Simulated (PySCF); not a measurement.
Cl2Se (SMILES Cl[Se]Cl), singlet, geometry from GFN2-xTB; TPSS/6-31G* (PySCF).

A correct input:

Input for PySCF:
```python
from pyscf import gto, scf, dft

mol = gto.Mole()
mol.atom = '''
Se
Cl 1 2.135783
Cl 1 2.135783 2 99.994420
'''
mol.basis = '6-31g*'
mol.charge = 0
mol.spin = 0
mol.verbose = 4
mol.build()

mf = dft.RKS(mol)
mf.xc = 'tpss'
mf.kernel()
```

It converges to -3321.58653 Eh.

Edit:
```diff
 mf.xc = 'tpss'
+mf.max_cycle = 3
 mf.kernel()
```

Problem. Predict the outcome of the edited job.

Solution. max_cycle is too small for the SCF. The run doesn't converge: `SCF not converged.`.

Edit:
```diff
 Cl 1 2.135783
-Cl 1 2.135783 2 99.994420
+Cl 1 2.135783 2 1.745232
 '''
```

Problem. What does the program do after this edit?

Solution. The angle in row 3 of the Z-matrix is in radians. The run doesn't converge: `SCF not converged.`.

Edit:
```diff
 mf.xc = 'tpss'
+mf.max_cycles = 200
+mf.conv_tol = 1e-2
 mf.kernel()
```

Problem. What happens when this is run?

Solution. mf.max_cycles is no attribute (max_cycle is), and conv_tol is loose. The run ends without an error, but with the wrong result: -3321.58631 Eh against -3321.58653 Eh for the correct input (0.135 kcal/mol).

Edit:
```diff
 mol.spin = 0
+mol.max_memory = 4
 mol.build()
```

Problem. Predict the outcome of the edited job.

Solution. max_memory was typed in GB, but PySCF reads MB. The program accepts it and gives the same energy as the correct input, -3321.58653 Eh, so here the slip does no harm.
